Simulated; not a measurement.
A short molecular-dynamics run on C$_{2}$H$_{3}$AlBF (`F[C]1=C[BH][AlH]1`).

```yaml
crystal:
  periodic: [false, false, false]
  atoms:
    - {symbol: F, position_ang: [-0.445659, -0.930998, 2.124362]}
    - {symbol: C, position_ang: [-0.296838, -0.464336, 0.892319]}
    - {symbol: C, position_ang: [0.794688, 0.285536, 0.539653]}
    - {symbol: B, position_ang: [0.657388, 0.656638, -0.940189]}
    - {symbol: Al, position_ang: [-1.139728, -0.409804, -0.893938]}
    - {symbol: H, position_ang: [1.585506, 0.532626, 1.251265]}
    - {symbol: H, position_ang: [1.429160, 1.302137, -1.578744]}
    - {symbol: H, position_ang: [-2.492317, -1.028999, -1.450629]}
basis:
  gaussian: {orbitals: "6-31G*"}
hamiltonian: {xc: {name: BLYP}, dispersion: d3bj}
md: {timestep: 0.5 fs, n_steps: 50, ensemble: nvt_langevin, temperature: 1000, initial_velocities: maxwell_boltzmann, friction: 0.01, seed: 495}
```

```sh
$ dft run in.yaml --threads 2 --pin off --events-out ev --progress --plain --max-ram 4352MiB
```

```csv
step,time (fs),potential energy (eV),kinetic (eV),T (K),conserved (eV)
0,0.0,-12109.0391,0.9048,875,–
1,0.5,-12109.0266,0.8998,870,–
2,1.0,-12109.0007,0.8431,815,–
3,1.5,-12108.9682,0.8869,858,–
4,2.0,-12108.9358,0.8094,783,–
5,2.5,-12108.9046,0.8068,780,–
6,3.0,-12108.8750,0.8066,780,–
7,3.5,-12108.8480,0.7679,743,–
8,4.0,-12108.8208,0.7184,695,–
9,4.5,-12108.7909,0.7073,684,–
10,5.0,-12108.7601,0.6946,672,–
11,5.5,-12108.7289,0.6688,647,–
12,6.0,-12108.6903,0.6850,662,–
13,6.5,-12108.6407,0.7079,685,–
14,7.0,-12108.5850,0.6574,636,–
15,7.5,-12108.5313,0.6214,601,–
16,8.0,-12108.4879,0.5930,573,–
17,8.5,-12108.4598,0.5702,551,–
18,9.0,-12108.4525,0.5579,539,–
19,9.5,-12108.4650,0.6071,587,–
20,10.0,-12108.4892,0.6019,582,–
21,10.5,-12108.5187,0.5946,575,–
22,11.0,-12108.5438,0.5955,576,–
23,11.5,-12108.5526,0.5751,556,–
24,12.0,-12108.5427,0.5224,505,–
25,12.5,-12108.5254,0.5583,540,–
26,13.0,-12108.5120,0.6343,613,–
27,13.5,-12108.5145,0.5877,568,–
28,14.0,-12108.5346,0.6149,595,–
29,14.5,-12108.5687,0.6668,645,–
30,15.0,-12108.6113,0.7024,679,–
31,15.5,-12108.6466,0.7296,706,–
32,16.0,-12108.6678,0.6828,660,–
33,16.5,-12108.6811,0.7338,710,–
34,17.0,-12108.6861,0.7312,707,–
35,17.5,-12108.6810,0.7767,751,–
36,18.0,-12108.6691,0.7251,701,–
37,18.5,-12108.6561,0.7803,755,–
38,19.0,-12108.6475,0.8478,820,–
39,19.5,-12108.6482,0.8193,792,–
40,20.0,-12108.6577,0.8665,838,–
41,20.5,-12108.6694,0.8738,845,–
42,21.0,-12108.6862,0.9575,926,–
43,21.5,-12108.7083,1.0868,1051,–
44,22.0,-12108.7255,1.1533,1115,–
45,22.5,-12108.7320,1.2333,1193,–
46,23.0,-12108.7283,1.2222,1182,–
47,23.5,-12108.7165,1.1745,1136,–
48,24.0,-12108.7033,1.1565,1118,–
49,24.5,-12108.6938,1.1311,1094,–
50,25.0,-12108.6841,1.1640,1126,–
```

Velocities are drawn at the set temperature; a run this short doesn't reach equilibrium.

Frames (Å, forces in eV/Å):

```xyz
8
time=0.0 fs
F    -0.446   -0.931    2.124   -0.176   -0.426    1.050
C    -0.297   -0.464    0.892   -0.536   -0.214   -0.325
C     0.795    0.286    0.540    0.627    0.458   -0.290
B     0.657    0.657   -0.940    0.112    0.135   -0.233
Al   -1.140   -0.410   -0.894   -0.213   -0.023   -0.335
H     1.586    0.533    1.251    0.263    0.079    0.243
H     1.429    1.302   -1.579    0.093    0.078   -0.073
H    -2.492   -1.029   -1.451   -0.169   -0.087   -0.037
8
time=1.0 fs
F    -0.428   -0.930    2.125   -0.252   -0.407    0.768
C    -0.307   -0.459    0.882   -0.318   -0.205    0.235
C     0.791    0.291    0.541   -0.050    0.094   -0.868
B     0.647    0.659   -0.941    0.690    0.532   -0.586
Al   -1.141   -0.413   -0.890   -0.180    0.110   -0.440
H     1.571    0.472    1.251    0.846    0.347    0.696
H     1.450    1.301   -1.604   -0.381   -0.274    0.308
H    -2.473   -1.027   -1.454   -0.356   -0.196   -0.113
8
time=2.0 fs
F    -0.410   -0.928    2.127   -0.328   -0.352    0.401
C    -0.316   -0.453    0.871   -0.070   -0.211    0.891
C     0.788    0.298    0.542   -0.416   -0.155   -1.156
B     0.637    0.662   -0.942    1.072    0.771   -0.813
Al   -1.142   -0.418   -0.886   -0.183    0.231   -0.576
H     1.566    0.413    1.255    1.097    0.476    0.865
H     1.463    1.297   -1.627   -0.682   -0.474    0.557
H    -2.457   -1.026   -1.460   -0.489   -0.285   -0.169
8
time=3.0 fs
F    -0.392   -0.927    2.130   -0.419   -0.290    0.036
C    -0.326   -0.447    0.861    0.236   -0.208    1.555
C     0.785    0.304    0.541   -0.342   -0.349   -0.988
B     0.629    0.666   -0.944    1.318    0.917   -0.946
Al   -1.143   -0.422   -0.882   -0.275    0.312   -0.765
H     1.570    0.356    1.269    0.868    0.528    0.598
H     1.468    1.295   -1.644   -0.855   -0.577    0.699
H    -2.450   -1.026   -1.467   -0.532   -0.331   -0.189
8
time=4.0 fs
F    -0.374   -0.924    2.133   -0.533   -0.241   -0.285
C    -0.336   -0.441    0.850    0.615   -0.199    2.228
C     0.783    0.307    0.538    0.179   -0.544   -0.332
B     0.623    0.670   -0.944    1.393    0.947   -1.045
Al   -1.144   -0.426   -0.877   -0.484    0.344   -1.034
H     1.587    0.304    1.292    0.156    0.576   -0.102
H     1.464    1.287   -1.654   -0.873   -0.563    0.724
H    -2.454   -1.025   -1.473   -0.454   -0.321   -0.155
8
time=5.0 fs
F    -0.356   -0.920    2.135   -0.652   -0.229   -0.490
C    -0.344   -0.437    0.842    0.922   -0.195    2.761
C     0.782    0.307    0.535    0.610   -0.730    0.144
B     0.618    0.676   -0.944    1.211    0.786   -0.943
Al   -1.143   -0.431   -0.874   -0.747    0.335   -1.300
H     1.602    0.256    1.311   -0.397    0.685   -0.657
H     1.442    1.273   -1.659   -0.648   -0.379    0.570
H    -2.463   -1.027   -1.481   -0.298   -0.273   -0.084
8
time=6.0 fs
F    -0.339   -0.915    2.136   -0.769   -0.246   -0.598
C    -0.351   -0.434    0.836    1.279   -0.112    3.116
C     0.784    0.309    0.533    0.789   -0.967    0.426
B     0.617    0.683   -0.945    0.709    0.391   -0.561
Al   -1.143   -0.435   -0.871   -1.027    0.311   -1.555
H     1.617    0.212    1.323   -0.762    0.820   -1.029
H     1.407    1.251   -1.659   -0.147   -0.004    0.180
H    -2.482   -1.032   -1.488   -0.071   -0.193    0.021
8
time=7.0 fs
F    -0.322   -0.910    2.136   -0.880   -0.290   -0.604
C    -0.357   -0.431    0.834    1.621    0.011    3.292
C     0.785    0.310    0.530    0.804   -1.177    0.533
B     0.616    0.691   -0.948   -0.081   -0.221    0.142
Al   -1.143   -0.439   -0.868   -1.281    0.277   -1.765
H     1.624    0.173    1.332   -0.960    0.955   -1.262
H     1.361    1.225   -1.661    0.615    0.550   -0.463
H    -2.501   -1.044   -1.493    0.161   -0.106    0.127
8
time=8.0 fs
F    -0.305   -0.906    2.136   -0.967   -0.332   -0.536
C    -0.362   -0.426    0.837    1.848    0.103    3.262
C     0.787    0.309    0.528    0.642   -1.255    0.365
B     0.615    0.700   -0.952   -0.825   -0.816    0.894
Al   -1.144   -0.442   -0.865   -1.468    0.246   -1.861
H     1.623    0.144    1.325   -0.890    1.034   -1.232
H     1.318    1.208   -1.671    1.308    1.052   -1.097
H    -2.518   -1.062   -1.491    0.352   -0.032    0.205
8
time=9.0 fs
F    -0.289   -0.903    2.137   -1.033   -0.371   -0.431
C    -0.365   -0.422    0.842    1.969    0.153    3.123
C     0.789    0.307    0.525    0.441   -1.195    0.043
B     0.614    0.710   -0.954   -1.170   -1.110    1.232
Al   -1.145   -0.446   -0.863   -1.566    0.229   -1.867
H     1.619    0.126    1.306   -0.672    1.039   -1.025
H     1.286    1.208   -1.693    1.551    1.233   -1.320
H    -2.532   -1.086   -1.478    0.480    0.023    0.245
8
time=10.0 fs
F    -0.273   -0.900    2.137   -1.078   -0.426   -0.254
C    -0.366   -0.418    0.850    1.954    0.161    2.854
C     0.790    0.302    0.524    0.154   -0.991   -0.440
B     0.613    0.719   -0.955   -0.997   -1.020    0.975
Al   -1.146   -0.451   -0.860   -1.610    0.218   -1.800
H     1.609    0.117    1.282   -0.264    0.974   -0.651
H     1.265    1.216   -1.733    1.270    1.019   -0.954
H    -2.542   -1.109   -1.466    0.571    0.065    0.270
8
time=11.0 fs
F    -0.259   -0.896    2.138   -1.107   -0.505    0.001
C    -0.366   -0.413    0.859    1.852    0.149    2.460
C     0.792    0.296    0.524   -0.393   -0.645   -1.172
B     0.609    0.726   -0.954   -0.505   -0.698    0.321
Al   -1.148   -0.455   -0.859   -1.606    0.210   -1.672
H     1.593    0.124    1.255    0.429    0.818   -0.033
H     1.259    1.229   -1.780    0.697    0.572   -0.193
H    -2.548   -1.131   -1.458    0.634    0.099    0.289
8
time=12.0 fs
F    -0.247   -0.893    2.137   -1.119   -0.587    0.296
C    -0.364   -0.407    0.870    1.699    0.112    1.986
C     0.794    0.290    0.524   -1.159   -0.222   -2.107
B     0.605    0.733   -0.953   -0.037   -0.380   -0.356
Al   -1.150   -0.458   -0.860   -1.548    0.213   -1.478
H     1.577    0.143    1.227    1.348    0.612    0.792
H     1.258    1.249   -1.827    0.159    0.136    0.580
H    -2.551   -1.149   -1.448    0.657    0.117    0.288
8
time=13.0 fs
F    -0.235   -0.889    2.137   -1.106   -0.684    0.642
C    -0.361   -0.401    0.883    1.482    0.071    1.407
C     0.795    0.285    0.523   -1.610    0.171   -2.773
B     0.601    0.741   -0.953    0.249   -0.229   -0.823
Al   -1.152   -0.460   -0.863   -1.404    0.240   -1.210
H     1.572    0.171    1.207    1.969    0.475    1.341
H     1.258    1.264   -1.870   -0.200   -0.157    1.155
H    -2.547   -1.167   -1.435    0.620    0.112    0.260
8
time=14.0 fs
F    -0.223   -0.886    2.138   -1.077   -0.763    0.964
C    -0.355   -0.395    0.895    1.233    0.003    0.844
C     0.796    0.279    0.519   -1.268    0.467   -2.732
B     0.598    0.749   -0.955    0.348   -0.223   -1.057
Al   -1.156   -0.462   -0.866   -1.178    0.293   -0.905
H     1.587    0.205    1.198    1.799    0.440    1.211
H     1.256    1.275   -1.901   -0.379   -0.299    1.469
H    -2.536   -1.187   -1.416    0.522    0.082    0.206
8
time=15.0 fs
F    -0.212   -0.883    2.140   -1.017   -0.834    1.285
C    -0.348   -0.389    0.909    0.881   -0.109    0.286
C     0.794    0.274    0.511   -0.155    0.784   -2.085
B     0.592    0.758   -0.957    0.284   -0.343   -1.088
Al   -1.161   -0.463   -0.870   -0.936    0.359   -0.581
H     1.618    0.245    1.197    0.926    0.400    0.519
H     1.244    1.278   -1.912   -0.380   -0.289    1.518
H    -2.526   -1.200   -1.398    0.396    0.031    0.145
8
time=16.0 fs
F    -0.203   -0.879    2.142   -0.925   -0.913    1.664
C    -0.339   -0.384    0.924    0.537   -0.180   -0.344
C     0.794    0.268    0.501    1.023    1.162   -1.299
B     0.586    0.766   -0.960    0.116   -0.558   -0.976
Al   -1.165   -0.464   -0.873   -0.660    0.447   -0.261
H     1.656    0.291    1.199   -0.059    0.254   -0.232
H     1.227    1.273   -1.911   -0.260   -0.167    1.376
H    -2.511   -1.213   -1.379    0.227   -0.046    0.072
8
time=17.0 fs
F    -0.195   -0.876    2.145   -0.820   -0.978    2.009
C    -0.330   -0.379    0.938    0.265   -0.205   -0.950
C     0.795    0.264    0.490    1.801    1.499   -0.700
B     0.579    0.771   -0.962   -0.177   -0.844   -0.668
Al   -1.170   -0.465   -0.877   -0.377    0.541    0.037
H     1.689    0.338    1.196   -0.742    0.050   -0.721
H     1.204    1.263   -1.895    0.010    0.073    0.992
H    -2.494   -1.225   -1.366    0.040   -0.138    0.000
8
time=18.0 fs
F    -0.186   -0.874    2.149   -0.709   -0.990    2.223
C    -0.318   -0.375    0.949    0.046   -0.226   -1.436
C     0.799    0.262    0.477    2.269    1.769   -0.209
B     0.571    0.775   -0.965   -0.613   -1.236   -0.091
Al   -1.174   -0.465   -0.880   -0.041    0.669    0.325
H     1.716    0.384    1.190   -1.187   -0.163   -1.040
H     1.178    1.252   -1.867    0.450    0.453    0.322
H    -2.472   -1.233   -1.353   -0.216   -0.276   -0.094
8
time=19.0 fs
F    -0.177   -0.871    2.156   -0.598   -0.952    2.310
C    -0.305   -0.374    0.960   -0.133   -0.250   -1.805
C     0.804    0.261    0.465    2.330    1.929    0.084
B     0.563    0.777   -0.967   -1.057   -1.585    0.455
Al   -1.179   -0.466   -0.882    0.329    0.811    0.587
H     1.726    0.430    1.170   -1.244   -0.339   -1.058
H     1.163    1.247   -1.833    0.887    0.832   -0.371
H    -2.444   -1.246   -1.341   -0.514   -0.445   -0.201
8
time=20.0 fs
F    -0.169   -0.868    2.167   -0.504   -0.846    2.228
C    -0.292   -0.372    0.969   -0.214   -0.287   -2.017
C     0.811    0.261    0.453    1.939    1.928    0.179
B     0.553    0.776   -0.967   -1.311   -1.747    0.684
Al   -1.184   -0.466   -0.884    0.656    0.931    0.815
H     1.720    0.472    1.133   -0.918   -0.434   -0.792
H     1.155    1.250   -1.806    1.142    1.068   -0.796
H    -2.413   -1.264   -1.333   -0.789   -0.614   -0.301
8
time=21.0 fs
F    -0.161   -0.864    2.179   -0.421   -0.694    2.034
C    -0.280   -0.368    0.977   -0.238   -0.346   -2.129
C     0.820    0.261    0.442    1.157    1.754    0.070
B     0.541    0.774   -0.967   -1.359   -1.719    0.617
Al   -1.188   -0.465   -0.887    0.857    0.985    1.000
H     1.705    0.507    1.085   -0.239   -0.402   -0.274
H     1.154    1.260   -1.783    1.203    1.153   -0.951
H    -2.386   -1.290   -1.329   -0.960   -0.731   -0.368
8
time=22.0 fs
F    -0.154   -0.861    2.192   -0.348   -0.464    1.670
C    -0.266   -0.363    0.983   -0.343   -0.543   -2.034
C     0.830    0.263    0.431    0.107    1.444   -0.222
B     0.529    0.769   -0.966   -1.001   -1.321    0.017
Al   -1.192   -0.463   -0.891    0.851    0.885    1.114
H     1.682    0.543    1.035    0.796   -0.208    0.449
H     1.167    1.285   -1.767    0.873    0.922   -0.628
H    -2.368   -1.325   -1.325   -0.933   -0.715   -0.366
8
time=23.0 fs
F    -0.146   -0.858    2.208   -0.283   -0.203    1.213
C    -0.251   -0.356    0.988   -0.448   -0.780   -1.803
C     0.840    0.266    0.420   -0.936    0.995   -0.460
B     0.516    0.764   -0.963   -0.368   -0.622   -0.907
Al   -1.195   -0.460   -0.895    0.658    0.632    1.154
H     1.665    0.577    0.987    1.844    0.093    1.147
H     1.188    1.324   -1.756    0.275    0.451   -0.039
H    -2.358   -1.367   -1.325   -0.741   -0.566   -0.305
8
time=24.0 fs
F    -0.139   -0.854    2.224   -0.228    0.081    0.670
C    -0.236   -0.350    0.991   -0.532   -1.042   -1.438
C     0.849    0.271    0.408   -1.312    0.688   -0.228
B     0.502    0.758   -0.961    0.276    0.151   -1.824
Al   -1.197   -0.456   -0.899    0.319    0.258    1.135
H     1.666    0.610    0.949    2.239    0.228    1.384
H     1.211    1.366   -1.749   -0.333   -0.060    0.499
H    -2.357   -1.413   -1.326   -0.430   -0.304   -0.199
8
time=25.0 fs
F    -0.132   -0.852    2.241   -0.169    0.359    0.116
C    -0.223   -0.343    0.994   -0.578   -1.263   -1.063
C     0.856    0.275    0.394   -0.793    0.678    0.629
B     0.490    0.751   -0.960    0.769    0.838   -2.498
Al   -1.199   -0.452   -0.902   -0.012   -0.128    1.109
H     1.690    0.640    0.925    1.698    0.003    1.007
H     1.233    1.406   -1.736   -0.785   -0.460    0.796
H    -2.357   -1.461   -1.329   -0.129   -0.026   -0.096
```

It took 75 s on 2 threads of an Arm Neoverse V1 on a shared host, with 0.15 GiB of host memory at the peak.
